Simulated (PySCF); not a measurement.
Compound: 4-methoxyphenol, C₇H₈O₂.
SMILES with atom numbers: `[CH3:1][O:2][c:3]1[cH:4][cH:5][c:6]([OH:7])[cH:8][cH:9]1` (hydrogens: H10, H11, H12 on C1; H13 on C4; H14 on C5; H15 on O7; H16 on C8; H17 on C9)

Method: PBE0-D3(BJ)/def2-SVP geometry optimisation, gas phase (PySCF 2.14.0); density fitting, grid level 1; the optimiser is geomeTRIC in internal coordinates, started from a GFN2-xTB structure.

Step 0: E = -11461.9344 eV
```
atom  x, y, z in Å  |  force x, y, z in eV/Å
C1      2.4552   -1.5976    0.1865   -0.210   0.583   0.316
O2      1.9885   -0.4235    0.8019   -0.405  -0.030  -0.194
C3      0.7199   -0.0033    0.5166    0.764  -0.161   0.236
C4      0.3041    1.1653    1.1576    0.040  -0.167  -0.097
C5     -0.9543    1.6790    0.9400   -0.124  -0.063  -0.105
C6     -1.8326    1.0332    0.0729   -0.804   0.180  -0.245
O7     -3.0714    1.5722   -0.1194    0.284  -0.056   0.087
C8     -1.4238   -0.1282   -0.5623   -0.081   0.112   0.046
C9     -0.1565   -0.6471   -0.3458    0.198  -0.074   0.035
H10     3.4694   -1.7422    0.5556    0.292  -0.116   0.054
H11     1.8447   -2.4650    0.4587   -0.159  -0.284   0.046
H12     2.4788   -1.4994   -0.9040    0.011  -0.017  -0.327
H13     0.9925    1.6546    1.8277    0.338   0.219   0.306
H14    -1.2787    2.5815    1.4321   -0.156   0.426   0.232
H15    -3.5697    1.0262   -0.7389    0.133   0.027   0.080
H16    -2.0983   -0.6415   -1.2355   -0.276  -0.198  -0.275
H17     0.1254   -1.5522   -0.8601    0.155  -0.379  -0.196
```

**Question.** Estimate the geometry and energy of step 1. (The exact step hangs on the optimiser's Hessian estimate; all steps are aligned on step 0, rigid shifts and turns removed.)

**Answer.** E = -11461.9710 eV, largest force 0.126 eV/Å
```
atom  x, y, z in Å  |  force x, y, z in eV/Å
C1      2.4498   -1.5868    0.1928    0.051  -0.102  -0.052
O2      1.9823   -0.4273    0.8111    0.062   0.006  -0.002
C3      0.7308   -0.0056    0.5222   -0.103   0.008   0.006
C4      0.3062    1.1679    1.1610    0.053   0.032   0.051
C5     -0.9615    1.6789    0.9410   -0.021   0.046   0.026
C6     -1.8465    1.0304    0.0694    0.095   0.051   0.026
O7     -3.0673    1.5822   -0.1164   -0.053  -0.015  -0.018
C8     -1.4272   -0.1350   -0.5660   -0.071  -0.037  -0.055
C9     -0.1486   -0.6549   -0.3460    0.034  -0.051  -0.016
H10     3.4816   -1.7410    0.5375   -0.031   0.014   0.003
H11     1.8503   -2.4764    0.4664    0.011   0.048  -0.008
H12     2.4574   -1.4975   -0.9105   -0.005   0.010   0.047
H13     1.0049    1.6680    1.8362   -0.031  -0.021  -0.015
H14    -1.2931    2.5926    1.4401    0.013  -0.026  -0.024
H15    -3.5611    1.0437   -0.7426   -0.025   0.000  -0.005
H16    -2.1071   -0.6567   -1.2487    0.028   0.015   0.013
H17     0.1421   -1.5702   -0.8640   -0.005   0.020   0.023
```

The energy changes by -0.0367 eV. The first-order estimate −F·Δx gives -0.0804 eV and the mean of the old and new forces, exact on a quadratic surface, -0.0366 eV. The step makes an angle of 51° with the force vector and moves no atom by more than 0.025 Å.

What follows is the cost of the whole optimisation. Rough CPU time on one thread of a shared machine: about 2.3 min.

The PBE0-D3(BJ)/def2-SVP geometry optimisation behind this (17 atoms in its input) took 2.3 min on one thread (processor not recorded).
